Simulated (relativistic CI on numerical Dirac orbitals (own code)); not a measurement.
Calculated levels, At XXX

These numbers are calculated, not measured: Dirac-Coulomb-Breit CI, separate exchange-only KLI orbitals for each configuration, model QED (radiative potential, 1s self-energy scaled to tabulated hydrogen-like ionisation energies), unscaled Slater integrals (own radial code, finite nucleus).

Configurations in the expansion (outside the closed core [Ar] 3d10): 4s²4p⁶4d¹⁰4f¹⁰, 4s²4p⁶4d¹⁰4f⁹5s, 4s²4p⁶4d⁹4f¹¹, 4s²4p⁶4d¹⁰4f⁸5s², 4s²4p⁶4d¹⁰4f⁹5p, 4s²4p⁶4d⁸4f¹², 4s²4p⁶4d¹⁰4f⁸5s5p, 4s²4p⁵4d¹⁰4f¹¹, 4s²4p⁶4d⁹4f¹⁰5s, 4s4p⁶4d¹⁰4f¹¹, 4s²4p⁶4d¹⁰4f⁹6s, 4s²4p⁴4d¹⁰4f¹², 4p⁶4d¹⁰4f¹², 4s4p⁶4d⁹4f¹², 4s4p⁵4d¹⁰4f¹². Levels of other configurations are missing.

The lowest level is 4s²4p⁶4d¹⁰4f¹⁰ ⁵I8, with 71 % of that term; Hund's rules for 4s²4p⁶4d¹⁰4f¹⁰ give ⁵I with J = 8, in agreement.

| No. | Configuration | Term | J | E (cm⁻¹) | % | Landé g | Lifetime (s) |
| --- | --- | --- | --- | --- | --- | --- | --- |
| 1 | 4s²4p⁶4d¹⁰4f¹⁰ | ⁵I | 8 | 0.0 | 71 | 1.206 |  |
| 2 | 4s²4p⁶4d¹⁰4f¹⁰ | ³G | 5 | 39392.6 | 45 | 1.195 |  |
| 3 | 4s²4p⁶4d¹⁰4f¹⁰ | ³D | 2 | 46890.5 | 30 | 1.233 |  |
| 4 | 4s²4p⁶4d¹⁰4f¹⁰ | ⁵I | 7 | 48101.3 | 87 | 1.153 | 2.30e-04 |
| 5 | 4s²4p⁶4d¹⁰4f¹⁰ | ³H | 6 | 53206.5 | 42 | 1.139 | 8.38e-02 |
| 6 | 4s²4p⁶4d¹⁰4f¹⁰ | ³F | 4 | 67419.1 | 39 | 1.192 | 3.16e-01 |
| 7 | 4s²4p⁶4d¹⁰4f¹⁰ | ³F | 4 | 73519.9 | 26 | 1.013 | 4.32e-03 |
| 8 | 4s²4p⁶4d¹⁰4f¹⁰ | ³K | 8 | 78226.4 | 34 | 1.094 | 2.31e-04 |
| 9 | 4s²4p⁶4d¹⁰4f¹⁰ | ⁵I | 5 | 80514.2 | 39 | 1.086 | 5.80e-04 |
| 10 | 4s²4p⁶4d¹⁰4f¹⁰ | ⁵S | 2 | 87544.9 | 43 | 1.515 | 1.29e-03 |
| 11 | 4s²4p⁶4d¹⁰4f¹⁰ | ⁵G | 6 | 88182.5 | 58 | 1.224 | 4.23e-04 |
| 12 | 4s²4p⁶4d¹⁰4f¹⁰ | ³G | 4 | 89087.8 | 33 | 1.095 | 3.16e-04 |
| 13 | 4s²4p⁶4d¹⁰4f¹⁰ | ⁵F | 3 | 93784.8 | 58 | 1.234 | 6.10e-04 |
| 14 | 4s²4p⁶4d¹⁰4f¹⁰ | ³D | 1 | 95473.9 | 49 | 0.466 | 3.53e-04 |
| 15 | 4s²4p⁶4d¹⁰4f¹⁰ | ⁵G | 5 | 101849.3 | 40 | 1.248 | 4.31e-04 |
| 16 | 4s²4p⁶4d¹⁰4f¹⁰ | ³L | 9 | 103410.0 | 83 | 1.090 | 1.89e-03 |
| 17 | 4s²4p⁶4d¹⁰4f¹⁰ | ³F | 2 | 104951.4 | 45 | 0.905 | 5.91e-04 |
| 18 | 4s²4p⁶4d¹⁰4f¹⁰ | ³K | 7 | 108860.6 | 47 | 1.035 | 4.95e-04 |
| 19 | 4s²4p⁶4d¹⁰4f¹⁰ | ⁵I | 4 | 113165.7 | 26 | 1.087 | 3.69e-04 |
| 20 | 4s²4p⁶4d¹⁰4f¹⁰ | ³F | 3 | 115692.6 | 37 | 1.051 | 3.74e-04 |
| 21 | 4s²4p⁶4d¹⁰4f¹⁰ | ³H | 6 | 121145.2 | 48 | 1.104 | 1.28e-04 |
| 22 | 4s²4p⁶4d¹⁰4f¹⁰ | ³M | 10 | 121980.1 | 91 | 1.087 | 4.23e-02 |
| 23 | 4s²4p⁶4d¹⁰4f¹⁰ | ³K | 6 | 128796.3 | 30 | 1.008 | 4.53e-04 |
| 24 | 4s²4p⁶4d¹⁰4f¹⁰ | ⁵G | 5 | 129621.2 | 27 | 1.046 | 2.21e-04 |
| 25 | 4s²4p⁶4d¹⁰4f¹⁰ | ³F | 3 | 133103.2 | 35 | 1.252 | 4.25e-04 |
| 26 | 4s²4p⁶4d¹⁰4f¹⁰ | ³P | 0 | 137385.3 | 73 |  | 4.31e-03 |
| 27 | 4s²4p⁶4d¹⁰4f¹⁰ | ⁵F | 2 | 138945.7 | 49 | 1.184 | 2.43e-04 |
| 28 | 4s²4p⁶4d¹⁰4f¹⁰ | ³G | 5 | 141224.7 | 29 | 1.065 | 2.26e-04 |
| 29 | 4s²4p⁶4d¹⁰4f¹⁰ | ¹L | 8 | 142018.0 | 45 | 1.010 | 1.30e-03 |
| 30 | 4s²4p⁶4d¹⁰4f¹⁰ | ¹G | 4 | 142838.8 | 41 | 1.012 | 6.14e-04 |
| 31 | 4s²4p⁶4d¹⁰4f¹⁰ | ³I | 6 | 146063.0 | 43 | 1.035 | 3.76e-04 |
| 32 | 4s²4p⁶4d¹⁰4f¹⁰ | ³P | 1 | 147117.7 | 66 | 1.148 | 2.35e-04 |
| 33 | 4s²4p⁶4d¹⁰4f¹⁰ | ³I | 7 | 148707.9 | 35 | 1.062 | 2.47e-04 |
| 34 | 4s²4p⁶4d¹⁰4f¹⁰ | ³G | 3 | 149549.1 | 39 | 0.980 | 1.66e-04 |
| 35 | 4s²4p⁶4d¹⁰4f¹⁰ | ¹D | 2 | 151456.9 | 33 | 0.933 | 2.35e-04 |
| 36 | 4s²4p⁶4d¹⁰4f¹⁰ | ³H | 4 | 151809.2 | 22 | 1.040 | 1.47e-04 |
| 37 | 4s²4p⁶4d¹⁰4f¹⁰ | ³K | 8 | 152118.6 | 32 | 1.017 | 1.48e-04 |
| 38 | 4s²4p⁶4d¹⁰4f¹⁰ | ³F | 2 | 157865.5 | 50 | 1.017 | 4.07e-04 |
| 39 | 4s²4p⁶4d¹⁰4f¹⁰ | ⁵G | 4 | 162875.3 | 61 | 1.172 | 1.23e-04 |
| 40 | 4s²4p⁶4d¹⁰4f¹⁰ | ⁵G | 2 | 162898.9 | 30 | 1.054 | 1.63e-04 |
| 41 | 4s²4p⁶4d¹⁰4f¹⁰ | ³G | 4 | 163453.1 | 27 | 1.141 | 1.89e-04 |
| 42 | 4s²4p⁶4d¹⁰4f¹⁰ | ³L | 7 | 164391.5 | 38 | 1.000 | 3.04e-04 |
| 43 | 4s²4p⁶4d¹⁰4f¹⁰ | ⁵D | 1 | 168027.2 | 62 | 1.241 | 3.17e-04 |
| 44 | 4s²4p⁶4d¹⁰4f¹⁰ | ³F | 3 | 169859.4 | 33 | 1.078 | 3.64e-04 |
| 45 | 4s²4p⁶4d¹⁰4f¹⁰ | ³M | 9 | 170096.2 | 83 | 1.024 | 2.86e-04 |

Energies count from the lowest computed level; lifetimes are radiative, by E1, M1, E2, M2 decay to levels of this space only; some are left blank where a channel outside the calculation adds to the decay or the decay crosses a small, uncertain gap.

The mean weight of the leading LS term, summed over parents, in these 45 levels is 46 %, and that of the leading jj configuration (from the same eigenvectors) 71 %, so jj coupling describes them better and the LS labels are nominal.

At this charge energies of transitions that change n are usually good to better than 1 %, and those within a shell (Δn = 0) to a few per cent. Terms inside the open d or f shell come out 10 to 20 % too wide with unscaled integrals.

LS names give the leading component of a level, which can be under half, so a name can repeat, a term be missing and a line seem to break the LS rules.

Run time: the calculation behind this took 16 s of wall time on one thread (processor not recorded).
